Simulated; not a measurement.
Results of a calculation; reference values are marked as such.
Fm2+, 98 electrons, occupied as [Xe] 4f14 5d10 5f12 6p6 6f2 (not the ground configuration). Level of theory: scalar-relativistic Kohn-Sham, PBE, spin-polarised, spherical densities, finite nucleus; open shells are filled with parallel spins first (spin-orbit coupling, left out, can overturn this in heavy ions); Fermi nuclear charge, rms radius 5.89 fm (estimated from 0.836 A^(1/3) + 0.57 fm) (a radial shooting solver on a logarithmic mesh with Libxc functionals).

X-ray form factor f0, the Fourier transform of the density (f0(0) = 98):

| sin(theta)/lambda (1/angstrom) | f0 (electrons) |
|---|---|
| 0.05 | 96.403 |
| 0.1 | 93.041 |
| 0.15 | 89.264 |
| 0.2 | 85.081 |
| 0.25 | 80.559 |
| 0.3 | 75.993 |
| 0.4 | 67.590 |
| 0.5 | 60.553 |
| 0.6 | 54.729 |
| 0.8 | 45.695 |
| 1 | 39.088 |
| 1.25 | 32.904 |
| 1.5 | 27.924 |
| 2 | 20.257 |

Timing: the run behind this needed 0.47 s of wall time on one thread (processor not recorded).
